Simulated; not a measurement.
Compare A (`O=CC[SiH3]`) with its isomer B (`C[SiH]1CO1`).

Program: an electronic-structure code. Geometries: PBE0-D4/def2-TZVP. ΔE: electronic, gas phase. CCSD(T)/CBS is the MP2 limit (def2-TZVPP, def2-QZVPP) plus CCSD(T) − MP2 in def2-TZVPP, frozen cores. Functionals use def2-TZVPP. Each species was taken in one conformer, which may not be the lowest.

Q: Which is lower in electronic energy at CCSD(T)/CBS, and by how much? (An estimate is asked.)

A: the program gave: B, by 7.9 kcal/mol.

Q: Give E(B) − E(A) in kcal/mol with CCSD(T)/def2-SVP, PBE0-D4, CCSD(T)/def2-TZVPP, CCSD/def2-TZVPP, PBE-D4, r2SCAN-D4, HF/def2-TZVPP. (An estimate is asked.)

A: Computed: CCSD(T)/def2-SVP 6.0, PBE0-D4 -8.4, CCSD(T)/def2-TZVPP -6.1, CCSD/def2-TZVPP -5.8, PBE-D4 -8.1, r2SCAN-D4 -9.3, HF/def2-TZVPP 0.6. The order is the other way round with CCSD(T)/def2-SVP, HF/def2-TZVPP.

Q: Does the order hold for the free energy at 298.15 K (harmonic terms from PBE0-D4)? (Estimate.)

A: the program gave: Yes: G(B) − G(A) = -4.0 kcal/mol, for one conformer each.

Largest T1 diagnostic: 0.014.

At CCSD(T), def2-SVP lies +13.9 kcal/mol from the extrapolated value and def2-TZVPP +1.8 kcal/mol. Leaving LDA and LC-ωPBE aside and taking each functional with its dispersion term where it has one, the values, not all of them listed here, spread over 4.6 kcal/mol, from r2SCAN0-D4 to BLYP-D4. LDA lies −3.1 kcal/mol from PBE without D4.

Wall times of runs on species here (10 atoms): BLYP-D4/def2-TZVPP single point (2 runs), 2.5 to 2.9 s each; PBE0-D4/def2-TZVPP single point (2 runs), 3.1 to 3.8 s each; MP2/def2-QZVPP single point (2 runs), 26 to 32 s each; PBE0-D4/def2-TZVP vibrational analysis (2 runs), 2.3 to 2.8 min each. They ran on 2 threads of Arm Neoverse V1 or Arm Neoverse V2. The hosts were shared, so the times are rough. The program was a development build.
